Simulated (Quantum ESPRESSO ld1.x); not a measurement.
The polonium ion Po61+, configuration [Ar] 3d5 (the NIST ground configuration). Calculated with ld1.x of Quantum ESPRESSO 7.5: Dirac Kohn-Sham, BLYP, spin-unpolarised, spherical densities, point nucleus; open shells are shared between the two j in proportion to 2j + 1.

Spin-orbit splittings of the eigenvalues, e(l+1/2) - e(l-1/2), with zeta = 2 splitting/(2l+1) and mean radii in bohr:

shell,occ.,splitting (eV),zeta (eV),<r> j=l-1/2,<r> j=l+1/2
2p,6,2483,1655,0.05262,0.06165
3p,6,618.6,412.4,0.1514,0.1658
3d,5,136.5,54.58,0.1423,0.1467

Run time: the calculation behind this needed 0.84 s of wall time on one thread (processor not recorded).
